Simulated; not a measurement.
Results of a calculation; reference values are marked as such.
All-electron atom: Og in [Rn] 5f14 6d10 7s2 7p6 (a chosen configuration; the ground configuration is not known).

Code: a radial shooting solver on a logarithmic mesh with Libxc functionals. Model: scalar-relativistic Kohn-Sham, PBE, spin-polarised, spherical densities, finite nucleus; Fermi nuclear charge, rms radius 6.14 fm (estimated from 0.836 A^(1/3) + 0.57 fm).

Energy parts (hartree):
total: -54157.1532
kinetic: 75574.4539
electron-nucleus: -147804.6111
Hartree: 18829.2594
exchange-correlation: -756.2554

Orbitals (lengths in bohr, moments of r in powers of bohr; <r^-3> diverges for s and p1/2):
1s: occ. 2; eigenvalue (hartree) -8183.804; <1/r> 217.3
2s: occ. 2; eigenvalue (hartree) -1713.506; <1/r> 51.20
2p: occ. 6; eigenvalue (hartree) -1232.497; <r^-3> 151000; <1/r> 33.78
3s: occ. 2; eigenvalue (hartree) -465.7255; <1/r> 17.90
3p: occ. 6; eigenvalue (hartree) -338.3948; <r^-3> 40700; <1/r> 13.26
3d: occ. 10; eigenvalue (hartree) -269.7669; <r^-3> 3268; <1/r> 11.78
4s: occ. 2; eigenvalue (hartree) -137.1903; <1/r> 7.769
4p: occ. 6; eigenvalue (hartree) -96.10248; <r^-3> 12100; <1/r> 6.068
4d: occ. 10; eigenvalue (hartree) -70.06738; <r^-3> 922.7; <1/r> 5.389
4f: occ. 14; eigenvalue (hartree) -47.01771; <r^-3> 216.4; <1/r> 5.008
5s: occ. 2; eigenvalue (hartree) -37.95822; <1/r> 3.700
5p: occ. 6; eigenvalue (hartree) -24.09003; <r^-3> 3602; <1/r> 2.938
5d: occ. 10; eigenvalue (hartree) -14.39893; <r^-3> 247.7; <1/r> 2.519
6s: occ. 2; eigenvalue (hartree) -8.14826; <1/r> 1.741
5f: occ. 14; eigenvalue (hartree) -5.69295; <r^-3> 45.67; <1/r> 2.113
6p: occ. 6; eigenvalue (hartree) -4.11511; <r^-3> 835.8; <1/r> 1.332
6d: occ. 10; eigenvalue (hartree) -1.32646; <r^-3> 41.28; <1/r> 0.9999
7s: occ. 2; eigenvalue (hartree) -1.02043; <1/r> 0.7268
7p: occ. 6; eigenvalue (hartree) -0.26144; <r^-3> 93.26; <1/r> 0.4688

The highest occupied level is 7p at -7.114 eV. The density falls to 0.001 e/bohr^3 at r = 4.78 bohr. The electron density at the nucleus is 7.185e+07 e/bohr^3 (large components only).

The calculation behind this took 0.43 s (wall time) on one thread (processor not recorded).
